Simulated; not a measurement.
A set of 12 reactions (ligand exchange), with CCSD(T)/CBS values in kJ/mol:

```json
{"reaction": "`[SiH3]C[O][SnH3]` + `[NH2][Cd][OH]` → `[NH2][Cd][O][SiH3]` + `C[O][SnH3]`", "ΔE": "-122.0"}
{"reaction": "`C=N/C=N/[SiH3]` + `[SiH3]SS` → `[SiH3]SS[SiH3]` + `C=NC=N`", "ΔE": "-23.6"}
{"reaction": "`[Cl][GaH2]` + `N=CO` → `O/C=[N]/[GaH2]` + HCl", "ΔE": "90.6"}
{"reaction": "`C[N](C)[Hf]([SeH])([N](C)C)[N](C)C` + H–F → `C[N](C)[Hf]([F])([N](C)C)[N](C)C` + H₂Se", "ΔE": "-50.3"}
{"reaction": "`[NH2][Al]([OH])[F]` + NH₃ → `[NH2][Al]([NH2])[OH]` + H–F", "ΔE": "99.3"}
{"reaction": "`[Cl][Ge][Br]` + `O[SiH3]` → `[SiH3][O][Ge][Cl]` + HBr", "ΔE": "20.6"}
{"reaction": "`[NH2][Ti]([OH])([OH])[OH]` + HBr → `[OH][Ti]([OH])([OH])[Br]` + NH₃", "ΔE": "-96.0"}
{"reaction": "`O[SiH2][CH2][GeH3]` + `C[SiH](O)F` → `C[SiH](F)O[SiH2]O` + `[CH3][GeH3]`", "ΔE": "-124.5"}
{"reaction": "`CC(C)[Si]F` + H–F → `F[Si]F` + `CCC`", "ΔE": "-209.3"}
{"reaction": "`C[N](C)[Mg][OH]` + `CNC` → `C[N](C)[Mg][N](C)C` + H₂O", "ΔE": "70.2"}
{"reaction": "`[CH3][SnH]([SiH3])[Cl]` + `C=C[SiH](C)O` → `C=C[SiH](C)O[SiH3]` + `[CH3][SnH2][Cl]`", "ΔE": "-75.6"}
{"reaction": "`F[SiH](F)S` + H₂S → `F[SiH](S)S` + H–F", "ΔE": "84.7"}
```

Program: an electronic-structure code. Geometries: PBE0-D4/def2-TZVP. ΔE: electronic, gas phase. CCSD(T)/CBS adds triple-zeta CCSD(T) − MP2 to the extrapolated MP2 energy (def2 sets, frozen cores). This one scheme is used for every species. Double bonds are as drawn, so ΔE can hold a change between cis and trans. DFT in def2-TZVPP. B3LYP here is the variant with VWN-RPA as its local correlation; programs differ in this. Elements past krypton have def2 core potentials. For Br, Cd, Ga, Ge, Hf, Mg, Se, Sn, Ti outer-core shells are correlated without core-valence functions, which leaves a few kJ/mol of doubt a bond. Scalar relativity is left out up to krypton. Each species was taken in one conformer, which may not be the lowest.

Task: Give the mean, mean absolute and largest difference (level minus CCSD(T)/CBS, kJ/mol) for: PBE-D4, r2SCAN-D4, B3LYP-D4, ωB97X-V, B2PLYP, r2SCAN, PBE0, MP2/def2-TZVPP, SCS-MP2/def2-TZVPP, CCSD(T)/def2-TZVPP, MP2/def2-QZVPP, SCS-MP2/def2-QZVPP, MP2/CBS(def2), CCSD/CBS(def2). (Best estimate.)

Result: Computed: 
```json
{"level": "PBE-D4", "mean": "2.6", "mean absolute": "8.1", "largest": "20.3"}
{"level": "r2SCAN-D4", "mean": "-0.3", "mean absolute": "5.2", "largest": "-18.1"}
{"level": "B3LYP-D4", "mean": "-1.2", "mean absolute": "4.9", "largest": "-20.7"}
{"level": "ωB97X-V", "mean": "-1.0", "mean absolute": "5.8", "largest": "-23.4"}
{"level": "B2PLYP", "mean": "-1.6", "mean absolute": "7.5", "largest": "-19.4"}
{"level": "r2SCAN", "mean": "-0.2", "mean absolute": "6.1", "largest": "-20.9"}
{"level": "PBE0", "mean": "2.1", "mean absolute": "6.5", "largest": "-16.1"}
{"level": "MP2/def2-TZVPP", "mean": "-1.5", "mean absolute": "3.5", "largest": "-8.1"}
{"level": "SCS-MP2/def2-TZVPP", "mean": "-2.5", "mean absolute": "5.9", "largest": "-11.4"}
{"level": "CCSD(T)/def2-TZVPP", "mean": "-1.1", "mean absolute": "2.7", "largest": "-5.7"}
{"level": "MP2/def2-QZVPP", "mean": "-1.0", "mean absolute": "3.1", "largest": "9.4"}
{"level": "SCS-MP2/def2-QZVPP", "mean": "-2.0", "mean absolute": "5.0", "largest": "-9.8"}
{"level": "MP2/CBS(def2)", "mean": "-0.4", "mean absolute": "2.9", "largest": "11.1"}
{"level": "CCSD/CBS(def2)", "mean": "0.0", "mean absolute": "3.3", "largest": "-6.0"}
```

The largest T1 diagnostic in the set is 0.024, for `[NH2][Ti]([OH])([OH])[OH]` (customary mark 0.02).

CCSD(T)/CBS is a level of theory with its own doubt, and the functionals carry their triple-zeta basis error, so these figures describe this set and don't rank the functionals.

Wall times of runs on species here (2 to 30 atoms): PBE-D4/def2-TZVPP single point (43 runs), 0.2 to 14 s each on 2 to 11 threads, plus one NVIDIA H100 GPU for 5 of the runs; B3LYP-D4/def2-TZVPP single point (43 runs), 0.25 to 23 s each on 2 to 11 threads, plus one NVIDIA H100 GPU for 5 of the runs; wB97X-V/def2-TZVPP single point (43 runs), 0.4 to 32 s each on 2 to 11 threads, plus one NVIDIA H100 GPU for 5 of the runs; CCSD(T)/def2-QZVPP single point (12 runs), 0.75 s to 9.2 min each on 2 to 4 threads, plus one NVIDIA H100 GPU for 2 of the runs; PBE0-D4/def2-TZVP relaxation (43 runs), 0.6 s to 2.5 min each on 2 to 11 threads, plus one NVIDIA H100 GPU for 5 of the runs; PBE0-D4/def2-TZVP vibrational analysis (36 runs), 0.8 s to 11 min each on 2 to 8 threads, plus one NVIDIA H100 GPU for one of the runs. They ran on various AMD EPYC, Arm Neoverse and Intel Xeon processors (where recorded). Some hosts and some GPUs were shared, and the program was a development build.
